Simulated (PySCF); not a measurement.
A survey of 17O NMR shifts

PySCF 2.14.0 with density-fitted response routines calculation with NMR shieldings at PBE0/pcSseg-1/GIAO and geometry: GFN2-xTB; non-relativistic Hamiltonian, one computed conformer, one averaged value for each set of equivalent atoms, isolated molecule.

Shieldings were converted by a linear fit to measured shifts: 17O: δ = 266.70 − 0.911σ (rms 10.7 ppm, 155 shifts, 12.2 ppm with the 3 outliers that the fit left out vs liquid water, solution or neat liquid). Occasional misses reach two or three times the rms, and more in compound classes unlike the fitted ones.

(1) Give the 17O shifts of `C#Cc1ccc(OC)cc1`, `C#C/C=C\C(C=C)=C/C=O`, `OCC[C@H]([SiH3])[SiH2]C(F)F`, `C[C@@H](F)[C@@H](CF)[SiH2]O[SiH3]`.

(2) Match the shifts 620.8, 467.7, 79.3, 31.9, -11.9 ppm to `Oc1ccc(C(F)F)cc1`, `C#C[C@@]12CC=C[C@@H]1[C@@H]2C=O`, `C[Si](C)(CC(F)F)O[SiH3]`, `Cc1ccc(C(=O)Cl)cc1`, `CCO[C@@H](C)[SiH2][SiH](F)F`.

## Answers

(1) 
```json
{"compound": "C#Cc1ccc(OC)cc1", "environment": "ether oxygen", "δ (ppm)": "61.3"}
{"compound": "C#C/C=C\\C(C=C)=C/C=O", "environment": "aldehyde oxygen", "δ (ppm)": "598.4"}
{"compound": "OCC[C@H]([SiH3])[SiH2]C(F)F", "environment": "alcohol oxygen", "δ (ppm)": "11.6"}
{"compound": "C[C@@H](F)[C@@H](CF)[SiH2]O[SiH3]", "environment": "oxygen bonded to 2 Si", "δ (ppm)": "-35.8"}
```

(2) 620.8: C#C[C@@]12CC=C[C@@H]1[C@@H]2C=O (aldehyde oxygen); 467.7: Cc1ccc(C(=O)Cl)cc1 (carbonyl oxygen); 79.3: Oc1ccc(C(F)F)cc1 (phenol-type oxygen); 31.9: CCO[C@@H](C)[SiH2][SiH](F)F (ether oxygen); -11.9: C[Si](C)(CC(F)F)O[SiH3] (oxygen bonded to 2 Si).

Run times: 9 timed runs behind this (PBE0/pcSseg-1 NMR shielding; inputs of 16 to 21 atoms) took 45 s to 2.2 min of wall time each (median 83 s), on one thread of various Arm Neoverse and Intel Xeon processors (where recorded). Some hosts were shared with other jobs.
